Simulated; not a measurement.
Polarisabilities and homonuclear dispersion coefficients (atomic units). Method: non-relativistic Kohn-Sham, LDA (Slater exchange, Perdew-Wang correlation), spin-polarised, spherical densities, point nucleus; open shells are filled with parallel spins first (spin-orbit coupling, left out, can overturn this in heavy ions); computed with a radial shooting solver on a logarithmic mesh with Libxc functionals. Response by self-consistent Sternheimer equations with the Hartree and adiabatic LDA kernel. For heavy and open-shell atoms this level of theory can miss by tens of per cent. "Uncoupled" leaves out the induced potential. Quadrupole and octupole values are given only where no p, d or f shell is open. The Sternheimer factor gamma scales a distant field gradient at the nucleus by 1 - gamma.

species      configuration  alpha1 (bohr^3)  alpha1, uncoupled  alpha2 (bohr^5)  alpha3 (bohr^7)     C6      C8  Sternheimer gamma  recommended alpha1
Pa2+          [Rn] 5f2 6d1            18.61              29.27                -                -  156.4       -                  -                   -
Zn+          [Ar] 3d10 4s1            16.99              24.04            71.16            649.8  70.92    1783              -9.95                   -
No           [Rn] 5f14 7s2            207.8              398.7             6334           147600   3510  482600               80.3           110 +/- 6
As2+     [Ar] 3d10 4s2 4p1            10.21              16.93                -                -  44.84       -                  -                   -
Ba                [Xe] 6s2            270.4              533.2            11960           259300   5252  850200               78.3          272 +/- 10

Recommended values: Schwerdtfeger and Nagle, table of static dipole polarisabilities (2023 update), measured or computed.

Beside tabulated values, note that relativity, absent from the non-relativistic runs, is large for the heavy elements.

Cost: 5 timed runs behind this took 0.54 to 3.9 s of wall time each (median 1.1 s), on one thread (processor not recorded).
